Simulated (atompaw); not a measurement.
# Scattering properties, PAW (atompaw) potential for Dy (Z = 66)

dysprosium (Dy), PAW, made with atompaw 4.2.0.5 (PBE, scalar-relativistic). Core [Kr], reference 4d10 4f10 5s2 5p6 5d0 6s2 6p0. Waves: 5s (bound); 6s (bound); 5p (bound); 6p (bound, empty); 4d (bound); 5d (bound, empty); 4f (bound); 4f channel at -0.09 Ry. Local part: bessel scheme, radius 2.15 bohr. Core correction: smooth core density matched at 1.40 bohr. Augmentation charge: sinc compensation charge, radius 2.25 bohr; PAW radius 2.45 bohr; waves and projectors: bloechl.

The phase is arctan(r·u′/u) with u = r·R(r), unwrapped; energies in Ry, scanned from -13 to 5 Ry. A pole is an energy at which the radial function vanishes at the test radius. The pseudo phase is shifted by a multiple of π to meet the all-electron one at the reference energy, and phase errors are pseudo minus all-electron; the curves can meet again beyond the range given. Levels narrower than the energy grid can be missing from the lists of poles.

Q: For each channel, where are the poles, and over which energies does the pseudopotential scatter like the atom?

A:

| channel | radius (bohr) | reference energy (Ry) | poles, all-electron | poles, pseudo | unbroken range about the reference energy with phases within 0.05 rad | phase error 1 Ry above the reference energy (rad) |
| --- | --- | --- | --- | --- | --- | --- |
| s | 2.47 | -0.28 | -3.42, 4.80 | -3.42, 4.54 | the whole range | -0.004 |
| p | 2.47 | -0.09 | -1.43 | -1.43 | the whole range | -0.000 |
| d | 2.47 | -0.09 | 1.44 | 1.62 | below 2.3 | +0.018 |
| f | 2.47 | -0.23 | -0.16 | -0.16 | below 1.8 | +0.001 |

Phases in the s channel:

```json
{"E (Ry)": "-13.00", "all-electron": "1.452", "pseudo": "1.452"}
{"E (Ry)": "-12.04", "all-electron": "1.446", "pseudo": "1.446"}
{"E (Ry)": "-11.08", "all-electron": "1.440", "pseudo": "1.440"}
{"E (Ry)": "-10.12", "all-electron": "1.433", "pseudo": "1.433"}
{"E (Ry)": "-9.16", "all-electron": "1.424", "pseudo": "1.424"}
{"E (Ry)": "-8.20", "all-electron": "1.414", "pseudo": "1.413"}
{"E (Ry)": "-7.24", "all-electron": "1.400", "pseudo": "1.400"}
{"E (Ry)": "-6.28", "all-electron": "1.381", "pseudo": "1.380"}
{"E (Ry)": "-5.32", "all-electron": "1.349", "pseudo": "1.348"}
{"E (Ry)": "-4.36", "all-electron": "1.259", "pseudo": "1.259"}
{"E (Ry)": "-3.40", "all-electron": "-1.585", "pseudo": "-1.585"}
{"E (Ry)": "-2.44", "all-electron": "-1.780", "pseudo": "-1.780"}
{"E (Ry)": "-1.48", "all-electron": "-1.874", "pseudo": "-1.874"}
{"E (Ry)": "-0.52", "all-electron": "-2.039", "pseudo": "-2.039"}
{"E (Ry)": "0.44", "all-electron": "-2.587", "pseudo": "-2.589"}
{"E (Ry)": "1.40", "all-electron": "-4.000", "pseudo": "-4.009"}
{"E (Ry)": "2.36", "all-electron": "-4.461", "pseudo": "-4.469"}
{"E (Ry)": "3.32", "all-electron": "-4.607", "pseudo": "-4.616"}
{"E (Ry)": "4.28", "all-electron": "-4.682", "pseudo": "-4.695"}
```

The atompaw run behind this took 43 s on one thread (processor not recorded).
